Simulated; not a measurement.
The same ligand exchange along the group Mg, Zn, Cd.

Program: an electronic-structure code. Geometries: PBE0-D4/def2-TZVP. ΔE: electronic, gas phase. CCSD(T)/CBS is the MP2 limit (def2-TZVPP, def2-QZVPP) plus CCSD(T) − MP2 in def2-TZVPP, frozen cores. This one scheme is used for every species. DFT in def2-TZVPP. Elements past krypton have def2 core potentials. For Cd, Mg outer-core shells are correlated without core-valence functions, which leaves a few kJ/mol of doubt a bond. Scalar relativity is left out up to krypton. Each species was taken in one conformer, which may not be the lowest.

```tsv
reaction	CCSD(T)/CBS(def2) (kJ/mol)
`[OH][Mg][SH]` + NH₃ → `[NH2][Mg][SH]` + H₂O	61
`[OH][Zn][SH]` + NH₃ → `[NH2][Zn][SH]` + H₂O	23
`[OH][Cd][SH]` + NH₃ → `[NH2][Cd][SH]` + H₂O	?
```

Problem. Fill in the missing values. (An estimate is asked.)

Solution. The program gave: `[OH][Cd][SH]` + NH₃ → `[NH2][Cd][SH]` + H₂O: +15.2 kJ/mol.

Largest T1 diagnostic: 0.016, for `[OH][Zn][SH]`.

Wall times of runs on species here: PBE0-D4/def2-TZVP vibrational analysis (8 runs), 0.8 to 43 s each. They ran on 2 to 4 threads of various AMD EPYC, Arm Neoverse and Intel Xeon processors (where recorded). Some shared hosts; development build.
